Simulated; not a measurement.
`C#C[Si](C)(F)F` + `CC[SiH3]` → `C#C[SiH2]CC` + `C[SiH](F)F`  (formal exchange of groups at a C–Si bond)

Computed with an electronic-structure code on PBE0-D4/def2-TZVP structures; ΔE is electronic, products minus reactants. CBS: MP2 limit from def2 TZ/QZ plus the TZ coupled-cluster correction, frozen cores. Each species was taken in one conformer, which may not be the lowest.

```
         species  MP2/CBS(def2) energy (Eh)
`C#C[Si](C)(F)F`                 -605.26995
      `CC[SiH3]`                 -369.92730
   `C#C[SiH2]CC`                 -445.97008
    `C[SiH](F)F`                 -529.22751
```

(1) Work out ΔE.

Largest T1 diagnostic among the species: 0.012.

Results:

(1) ΔE = (-445.97008) + (-529.22751) − (-605.26995) − (-369.92730) = -0.00034 Eh = -0.9 kJ/mol. CCSD(T)/CBS gives +1.6 kJ/mol.

Wall-clock times of runs on species here: PBE0-D4/def2-TZVP vibrational analysis (3 runs), 1.7 to 2.2 min each. They ran on 2 to 4 threads of AMD EPYC 7R13 or Arm Neoverse V2 (where recorded). Some shared hosts; development build.
